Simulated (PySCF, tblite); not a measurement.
Isomers of C5H8F2SSi, one GFN2-xTB conformer each. Single-point energies are computed at PBE0/pcSseg-1 (PySCF, gas phase, no added dispersion term), electronic only.

Task: Rank them by PBE0/pcSseg-1 energy, lowest first (kJ/mol).
A. `[F:1][CH:2]([F:3])[C@H:4]1[CH2:5][C:6](=[S:7])[CH2:8][SiH2:9]1` with F1–C2–C4–C5 -66°, C2–C4–C5–C6 156°, C4–C5–C6–S7 129°, C5–C6–C8–Si9 37°, C6–C8–Si9–C4 -14°
B. `[F:1][SiH:2]([F:3])[C@@H:4]1[CH2:5][CH2:6][C:7](=[S:8])[CH2:9]1` with F1–Si2–C4–C5 -172°, Si2–C4–C5–C6 -164°, C4–C5–C6–C7 32°, C5–C6–C7–S8 168°, C6–C7–C9–C4 -12°

Result: B (0.0), A (321.5).

As drawn, the lower has an Si–F bond, which the higher lacks; the higher has two fluorines on one carbon, which the lower lacks. GFN2-xTB itself gives, in the same order: 0.0, 346.0. Both levels put the same isomer lowest.

Task: Which frontier levels, dipoles and rotational constants go with these structures?

Result: 
```
                   SMILES  HOMO (eV, PBE0/pcSseg-1)  LUMO (eV)  dipole (D)       A, B, C (MHz)
F[SiH](F)[C@@H]1CCC(=S)C1                     -6.47      -2.22        1.79  2894, 528.4, 461.8
FC(F)[C@H]1CC(=S)C[SiH2]1                     -6.42      -2.11        0.91  2361, 652.2, 583.9
```

Task: What happens when harmonic zero-point energies from GFN2-xTB frequencies are added?

Result: 
```
                   SMILES  ZPE (kJ/mol)  electronic (kJ/mol)  with ZPE (kJ/mol)
F[SiH](F)[C@@H]1CCC(=S)C1         317.7                  0.0                0.0
FC(F)[C@H]1CC(=S)C[SiH2]1         307.1                321.5              310.9
```

The zero-point energies span 10.6 kJ/mol. The order is unchanged.

Wall time of the runs with 17 atoms in the input: PBE0/pcSseg-1 NMR shielding in PySCF (2 runs), 53 to 57 s each. They ran on one thread of Intel Xeon. The hosts were shared, so the times are rough.
